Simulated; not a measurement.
Q: Coherent X-ray form factor from a spherical all-electron density. All-electron calculation, Dirac Kohn-Sham, exchange-only PBE, spin-unpolarised, spherical densities, finite nucleus; Fermi nuclear charge, rms radius of each element as measured or else 0.836 A^(1/3) + 0.57 fm. Program: a radial shooting solver on a logarithmic mesh with Libxc functionals.

sin(theta)/lambda (1/angstrom),f0 (electrons)
0.05,72.824
0.1,72.303
0.15,71.449
0.2,70.288
0.25,68.850
0.3,67.172
0.4,63.265
0.5,58.910
0.6,54.427
0.8,46.009
1,39.051
1.25,32.376
1.5,27.255
2,19.941

The species is in the configuration that NIST lists as its ground one. Which atom or ion scatters so?

A: The einsteinium ion Es26+, [Xe] 4f14 5d5. Extrapolating in s^2 from the first two rows gives f0(0) = 73.0, near the electron count 73; among species with that count, the fall with angle is slower the higher Z, and the table is that of Z = 99; from so few rows the species is fixed only to a neighbour or two.

Run time: the calculation behind this took 0.15 s (wall time) on one thread (processor not recorded).
